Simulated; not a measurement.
Cr, 24 electrons, occupied as [Ar] 3d4 4s1 4p1 (not the ground configuration).

All-electron calculation, Dirac Kohn-Sham, LDA (Slater exchange, Perdew-Wang correlation), spin-unpolarised, spherical densities, finite nucleus; open shells fill j = l - 1/2 first; Fermi nuclear charge, rms radius 3.6452 fm. Program: a radial shooting solver on a logarithmic mesh with Libxc functionals.

Energy parts (eV):
| part | energy |
|---|---|
| total | -28527.598 |
| kinetic | 28848.618 |
| electron-nucleus | -68071.091 |
| Hartree | 11955.720 |
| exchange-correlation | -1260.846 |

Orbitals (lengths in bohr, moments of r in powers of bohr):
| orbital | occ. | eigenvalue (eV) | <r^2> | <r^4> | <r> | <1/r> |
|---|---|---|---|---|---|---|
| 1s1/2 | 2 | -5870.847 | 0.005451 | 0.00007641 | 0.06367 | 23.84 |
| 2s1/2 | 2 | -671.1051 | 0.1020 | 0.01825 | 0.2937 | 5.054 |
| 2p1/2 | 2 | -571.6484 | 0.08226 | 0.01389 | 0.2583 | 5.002 |
| 2p3/2 | 4 | -563.0267 | 0.08396 | 0.01441 | 0.2612 | 4.926 |
| 3s1/2 | 2 | -78.9498 | 0.9341 | 1.422 | 0.8991 | 1.577 |
| 3p1/2 | 2 | -51.3070 | 1.070 | 2.027 | 0.9521 | 1.451 |
| 3p3/2 | 4 | -50.2635 | 1.091 | 2.105 | 0.9610 | 1.434 |
| 3d3/2 | 4 | -7.6601 | 2.257 | 14.56 | 1.298 | 1.056 |
| 3d5/2 | 0 | -7.5690 | 2.279 | 14.86 | 1.304 | 1.052 |
| 4s1/2 | 1 | -5.9723 | 11.20 | 211.7 | 3.111 | 0.4207 |
| 4p1/2 | 1 | -2.2357 | 21.59 | 851.7 | 4.275 | 0.3036 |
| 4p3/2 | 0 | -2.1920 | 22.00 | 883.8 | 4.317 | 0.3005 |
| 5s1/2 | 0 | -0.3694 | 118.8 | 24370 | 10.11 | 0.1292 |

The highest occupied level is 4p1/2 at -2.236 eV. The configuration is held as typed, so some empty levels lie below it. The density falls to 0.001 e/bohr^3 at r = 4.82 bohr.

The run behind this took 0.15 s on one thread (processor not recorded).
